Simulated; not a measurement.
Gas-phase electronic energies from the program, PBE0-D4/def2-TZVP geometries. CCSD(T)/CBS adds triple-zeta CCSD(T) − MP2 to the extrapolated MP2 energy (def2 sets, frozen cores). This one scheme is used for every species. Functionals use def2-TZVPP. B3LYP here is the variant with VWN-RPA as its local correlation; programs differ in this. Elements past krypton have def2 core potentials. For Te outer-core shells are correlated without core-valence functions, which leaves a few kJ/mol of doubt a bond. Each species was taken in one conformer, which may not be the lowest.

Reaction (formal exchange of groups at a Te–Si bond): `C=C[Te][SiH2]C` + `C=C` → `C=C[Te]C=C` + `C[SiH3]`

`C=C[Te][SiH2]C`:

Cartesian coordinates in Å:
```
C 1.075 2.144 -1.453
C 1.353 1.102 -0.685
Te 1.196 -0.896 -1.331
Si -0.021 -1.589 0.735
C -1.735 -0.853 0.827
H 1.236 3.156 -1.092
H 0.684 2.037 -2.460
H 1.743 1.231 0.320
H 0.786 -1.157 1.909
H -0.065 -3.075 0.695
H -1.680 0.237 0.786
H -2.227 -1.140 1.761
H -2.345 -1.196 -0.010
```

`C=C`:

Z-matrix (Å, degrees):
```
C
C 1 1.323
H 1 1.085 2 121.7
H 1 1.085 2 121.7 3 -180.0
H 2 1.085 1 121.7 3 -0.0
H 2 1.085 1 121.7 3 -180.0
```

`C=C[Te]C=C`:

Z-matrix (Å, degrees):
```
C
C 1 1.325
H 1 1.085 2 122.9
H 1 1.085 2 120.5 3 180.0
Te 2 2.086 1 125.4 3 -0.3
H 2 1.087 1 121.0 3 180.0
C 5 2.086 2 94.3 1 178.5
C 7 1.325 5 125.4 2 -178.5
H 7 1.087 5 113.6 2 1.8
H 8 1.085 7 122.9 5 0.3
H 8 1.085 7 120.5 5 -179.7
```

`C[SiH3]`:

Cartesian coordinates in Å:
```
C -0.194 -0.955 -0.159
Si 0.173 0.855 0.142
H -0.818 -1.362 0.639
H 0.730 -1.537 -0.197
H -0.721 -1.091 -1.106
H -1.086 1.645 0.197
H 1.023 1.408 -0.948
H 0.894 1.038 1.431
```

```csv
species,B3LYP-D4 energy (Eh)
`C=C[Te][SiH2]C`,-676.83928
`C=C`,-78.62841
`C=C[Te]C=C`,-424.16546
`C[SiH3]`,-331.26810
```

**Question.** Work out ΔE.

**Answer.** ΔE = (-424.16546) + (-331.26810) − (-676.83928) − (-78.62841) = 0.03413 Eh = +21.4 kcal/mol. CCSD(T)/CBS gives +22.3 kcal/mol.

Largest T1 diagnostic among the species: 0.012.

Leaving LDA and LC-ωPBE aside and taking each functional with its dispersion term where it has one, the values, not all of them listed here, spread over 3.6 kcal/mol, from BLYP-D4 to BHLYP-D4. From PBE to PBE0 (25 % exact exchange), in def2-TZVPP and without D4, ΔE moves by +1.7 kcal/mol.

Wall-clock times of runs on species here (6 to 13 atoms): BLYP-D4/def2-TZVPP single point (4 runs), 0.5 to 5.5 s each on 2 to 4 threads, plus one NVIDIA H100 GPU for one of the runs; PBE0-D4/def2-TZVPP single point (4 runs), 0.5 to 7.5 s each on 2 to 4 threads, plus one NVIDIA H100 GPU for one of the runs; CCSD(T)/def2-TZVPP single point (4 runs), 2.7 s to 5.6 min each on 2 to 4 threads, plus one NVIDIA H100 GPU for one of the runs; PBE0-D4/def2-TZVP vibrational analysis (4 runs), 12 s to 3.7 min each on 2 to 4 threads, plus one NVIDIA H100 GPU for one of the runs. They ran on various AMD EPYC and Arm Neoverse processors. The hosts and some GPUs were shared, and the program was a development build.
